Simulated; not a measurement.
Values are calculated unless marked as measured or tabulated.
The tennessine ion Ts+, 116 electrons, occupied as [Rn] 5f14 6d10 7s1 7p5 (not the ground configuration). Code: a radial shooting solver on a logarithmic mesh with Libxc functionals. Model: scalar-relativistic Kohn-Sham, LDA (Slater exchange, Perdew-Wang correlation), spin-polarised, spherical densities, finite nucleus; open shells are filled with parallel spins first (spin-orbit coupling, left out, can overturn this in heavy ions); Fermi nuclear charge, rms radius 6.13 fm (estimated from 0.836 A^(1/3) + 0.57 fm).

Normalised radial functions P(r) = r R(r), r in bohr:

r          7s down
0.0009413   0.0782
0.001105    0.0828
0.001286    0.0869
0.001509    0.0907
0.001771    0.0938
0.002062    0.0958
0.002419    0.0967
0.002816    0.0959
0.003305    0.0931
0.003879    0.0876
0.004515    0.0796
0.005299    0.0677
0.006218    0.0519
0.007239    0.0330
0.008495    0.0092
0.00989    -0.0166
0.01161    -0.0461
0.01362    -0.0758
0.01586    -0.1016
0.01861    -0.1225
0.02166    -0.1322
0.02542    -0.1273
0.02983    -0.1030
0.03473    -0.0607
0.04075     0.0013
0.04782     0.0728
0.05567     0.1357
0.06533     0.1778
0.07606     0.1771
0.08925     0.1220
0.1047      0.0158
0.1219     -0.1073
0.1431     -0.2142
0.1679     -0.2451
0.1955     -0.1736
0.2294     -0.0041
0.2671      0.1868
0.3134      0.3223
0.3678      0.3050
0.4282      0.1286
0.5024     -0.1556
0.5849     -0.3961
0.6864     -0.4891
0.8055     -0.3558
0.9377     -0.0527
1.1         0.3420
1.291       0.6818
1.503       0.8654
1.764       0.8858
2.054       0.7726
2.41        0.5796
2.828       0.3778
3.293       0.2201
3.864       0.1070
4.535       0.0437
5.279       0.0155
6.195       0.0042
7.212       0.0009
8.463       0.0001

7s down (empty): eigenvalue -33.893 eV, 6 radial nodes at r = 0.00898, 0.0406, 0.107, 0.230, 0.462, 0.959 bohr, <r> = 1.83 bohr, 90 % of the charge inside 2.61 bohr.

Run time: the run behind this took 0.31 s of wall time on one thread (processor not recorded).
